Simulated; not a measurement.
trans-[VBr2(NCMe)4]2+ (C8H12Br2N4V²⁺), relaxed as a doublet with UKS r2SCAN-D4/def2-SVP, starting from the GFN2-xTB (ALPB water) geometry. Force threshold 0.03 eV/Å.

Start:

```xyz
27

Br   -2.273    0.497    0.238
Br    2.287   -0.499   -0.239
C     0.272    2.253   -2.063
C     0.383    3.280   -3.003
C    -0.276   -2.253    2.062
C    -0.408   -3.275    3.006
C    -0.659   -1.987   -2.241
C    -0.967   -2.899   -3.254
C     0.678    1.985    2.238
C     0.980    2.896    3.253
N     0.180    1.403   -1.288
N    -0.165   -1.406    1.287
N    -0.408   -1.237   -1.401
N     0.426    1.232    1.400
V     0.009   -0.002    0.000
H    -0.541    3.355   -3.580
H     1.212    3.072   -3.682
H     0.565    4.231   -2.498
H    -1.057   -2.947    3.820
H     0.572   -3.532    3.412
H    -0.843   -4.161    2.538
H    -1.977   -3.285   -3.109
H    -0.260   -3.730   -3.231
H    -0.909   -2.408   -4.228
H     0.135    3.570    3.408
H     1.858    3.482    2.975
H     1.187    2.364    4.183
```

```json
{"step": "1", "energy (eV)": "-180180.1037", "largest force component (eV/Å)": "1.060", "SCF passes": "33"}
{"step": "2", "energy (eV)": "-180180.6716", "largest force component (eV/Å)": "1.071", "SCF passes": "35"}
{"step": "3", "energy (eV)": "-180180.8065", "largest force component (eV/Å)": "0.173", "SCF passes": "30"}
{"step": "4", "energy (eV)": "-180180.8105", "largest force component (eV/Å)": "0.031", "SCF passes": "31"}
{"step": "5", "energy (eV)": "-180180.8106", "largest force component (eV/Å)": "0.006", "SCF passes": "22"}
```

Force components are those of the run's own axes.

End:

```xyz
27

Br   -2.2566    0.4913    0.2373
Br    2.2618   -0.4923   -0.2373
C     0.2837    2.3574   -2.1663
C     0.4052    3.4117   -3.1380
C    -0.2860   -2.3574    2.1663
C    -0.4150   -3.4104    3.1385
C    -0.6968   -2.0805   -2.3486
C    -1.0108   -3.0159   -3.3960
C     0.7041    2.0799    2.3475
C     1.0165    3.0151    3.3956
N     0.1851    1.5057   -1.3841
N    -0.1807   -1.5065    1.3840
N    -0.4448   -1.3274   -1.5021
N     0.4511    1.3263    1.5019
V     0.0028   -0.0005   -0.0001
H    -0.5259    3.4908   -3.7218
H     1.2447    3.1980   -3.8189
H     0.5911    4.3701   -2.6274
H    -1.0714   -3.0816    3.9601
H     0.5762   -3.6674    3.5453
H    -0.8531   -4.3036    2.6653
H    -2.0321   -3.4049   -3.2556
H    -0.2959   -3.8541   -3.3752
H    -0.9482   -2.5148   -4.3751
H     0.1646    3.6952    3.5561
H     1.9051    3.6045    3.1178
H     1.2251    2.4714    4.3307
```

By distances, no bond broke or formed. The bond that changes most is N14–V15, from 1.91 to 2.05 Å (atoms count from 1).

No frequencies were taken in this run, so the end may be a saddle point.

Hardware: 2 threads of AMD EPYC 7R13 on a shared host and a share (18 GiB) of an NVIDIA H100 80GB HBM3. Wall time 29 s, peak host memory 1.1 GiB.
